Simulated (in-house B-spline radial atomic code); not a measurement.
Results of a calculation; reference values are marked as such.
**C6 from the polarisability at imaginary frequency: Th⁴⁺**

BSE on G0W0@HF linear response of the closed shell [Xe] 4f14 5d10 6s2 6p6, from an all-electron radial atomic-structure program (B-spline basis); scalar-relativistic (spin-free one-electron X2C), finite nucleus, no spin-orbit coupling; shells from n = 4 respond.

The dispersion coefficient of two like species is C6 = (3/π) ∫ α(iu)² du from 0 to ∞.

| u (hartree) | α(iu) (bohr³) |
| --- | --- |
| 0 | 7.348 |
| 0.335 | 6.781 |
| 0.783 | 5.119 |
| 1.34 | 3.396 |
| 2.24 | 1.955 |
| 3.35 | 1.189 |
| 5.03 | 0.6866 |
| 7.83 | 0.3578 |
| 11.2 | 0.2056 |
| 16.8 | 0.109 |
| 28 | 0.04898 |
| 55.9 | 0.01586 |

Question: Fit one oscillator, α(iu) = α(0)/(1 + u²/ω²), through u = 3.35 and estimate C6.

Answer: From α(0)/α(iu) − 1 = 7.348/1.189 − 1 = 5.1800, ω = u/√5.1800 = 1.4719 hartree (40.1 eV). London's formula gives C6 = (3/4) α(0)² ω = 0.75 × 7.348² × 1.4719 = 59.6 hartree·bohr⁶, and the oscillator holds f = α(0) ω² = 15.92 electrons, of a sum of oscillator strengths of 67.7.

Question: How does that compare with the full integral?

Answer: The program's quadrature over all excitations gives C6 = 52.03, so the single oscillator is off by +14.6 %. At the last point the fit gives α = 0.00509 against 0.0159: higher excitations, and deeper shells where there are any, keep the true curve higher at large u.

Timing: the calculation behind this took 4.1 s on one thread of Intel Xeon 6975P-C (Granite Rapids). The host was shared with other jobs.
